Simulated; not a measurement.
One change: `[SiH3]/C=[CH]/[GeH3]` becomes `CB/C=C/[SiH3]`.

PBE0-D4/def2-TZVP geometries, multiplicity 1. Each molecule was computed in one conformer, which needn't be the lowest.

Scalar relativity is left out up to krypton.

```
                                        property  `[SiH3]/C=[CH]/[GeH3]`
size of the dipole moment (B3LYP/def2-TZVPP) / D                    0.17
           LUMO energy (ωB97M-V/def2-TZVPP) / eV                    1.26
            HOMO–LUMO gap (PBE0/def2-TZVPP) / eV                    7.17
             HOMO energy (B3LYP/def2-TZVPP) / eV                   -7.78
             HOMO–LUMO gap (PBE/def2-TZVPP) / eV                    5.09
           HOMO energy (ωB97M-V/def2-TZVPP) / eV                  -10.19
```

(1) Give the same properties after the change, and the shifts. (Best estimate.)

Answers

(1) The calculation gave: 
```csv
property,`CB/C=C/[SiH3]`,shift
size of the dipole moment (B3LYP/def2-TZVPP) / D,0.55,0.38
LUMO energy (ωB97M-V/def2-TZVPP) / eV,-0.02,-1.28
HOMO–LUMO gap (PBE0/def2-TZVPP) / eV,6.16,-1.01
HOMO energy (B3LYP/def2-TZVPP) / eV,-7.96,-0.18
HOMO–LUMO gap (PBE/def2-TZVPP) / eV,4.12,-0.97
HOMO energy (ωB97M-V/def2-TZVPP) / eV,-10.38,-0.19
```

With PBE0 the HOMO falls by 0.18 eV and the LUMO falls by 1.20 eV, so the gap narrows by about 1.02 eV. PBE moves the HOMO by -0.20 eV and ωB97M-V by -0.19 eV. Dipoles are sizes alone; their direction can turn.

Positive LUMOs are unbound, so they and the gaps depend on the basis.

B3LYP here is the variant with VWN-RPA as its local correlation; programs differ in this.

Wall times of runs on species here (12 to 14 atoms): PBE0-D4/def2-TZVPP single point (2 runs), 2.6 to 6 s each; B97M-V/def2-TZVPP single point, 5 s; wB97M-V/def2-TZVPP single point (2 runs), 8 to 20 s each; PBE0-D4/def2-TZVP relaxation (2 runs), 22 to 59 s each; PBE0-D4/def2-TZVP vibrational analysis, 2 min. They ran on 4 threads of Arm Neoverse V1 or Intel Xeon Platinum 8559C. The hosts were shared, so the times are rough. The program was a development build.
